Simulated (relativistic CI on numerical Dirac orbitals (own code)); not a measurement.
Slater and spin-orbit integrals, Db80+

Calculated at this level of theory: Dirac-Coulomb-Breit CI, separate exchange-only KLI orbitals for each configuration, a model potential for QED, unscaled Slater integrals (own radial code, finite nucleus).

Slater integrals F^k, G^k are unscaled and averaged over j, outside the closed core [Ne]; ζ comes from projecting the Hamiltonian with its Breit term on Σ l·s of the shell.

- 3s2 3p6 3d7: F^2(3d,3d) = 914230, F^4(3d,3d) = 590140, ζ(3d) = 1.1651e+06 cm⁻¹; <r>(3d) = 0.1114, <r^2>(3d) = 0.0144 (bohr units).
- 3s2 3p5 3d8: ζ(3p) = 1.0364e+07, F^2(3d,3d) = 913570, F^4(3d,3d) = 589680, F^2(3p,3d) = 801740, G^1(3p,3d) = 858880, G^3(3p,3d) = 568870, ζ(3d) = 1.1598e+06 cm⁻¹; <r>(3p) = 0.1207, <r^2>(3p) = 0.01708, <r>(3d) = 0.1115, <r^2>(3d) = 0.01442 (bohr units).
- 3s2 3p4 3d9: F^2(3p,3p) = 784190, ζ(3p) = 1.0364e+07, F^2(3p,3d) = 801450, G^1(3p,3d) = 858950, G^3(3p,3d) = 568800, ζ(3d) = 1.1546e+06 cm⁻¹; <r>(3p) = 0.1207, <r^2>(3p) = 0.01709, <r>(3d) = 0.1116, <r^2>(3d) = 0.01443 (bohr units).

**Question.** Give the Racah parameters of the d shell in 3s2 3p6 3d7.

**Answer.** B = F²/49 − 5F⁴/441 = 11967 cm⁻¹ and C = 35F⁴/441 = 46836 cm⁻¹.

Averages of the first 10 configurations, taken without configuration mixing, which lowers the lowest level and can move excited configurations by several eV; other configurations of the list can lie among them:

```csv
Configuration,Parity,States,Average energy above the lowest level (eV)
3s2 3p6 3d7,even,120,452.8
3s2 3p5 3d8,odd,270,1887.0
3s2 3p4 3d9,even,150,3334.1
3s 3p6 3d8,even,90,3594.5
3p6 3d9,even,10,6754.0
3s 3p5 3d9,odd,120,5025.9
3s2 3p6 3d6 4s,even,420,4363.3
3s2 3p6 3d6 4p,odd,1260,5015.7
3s2 3p4 3d8 4s,even,1350,7218.1
3s2 3p6 3d6 4d,even,2100,5571.2
```

The run behind this took 1.1 s (wall time) on one thread (processor not recorded).
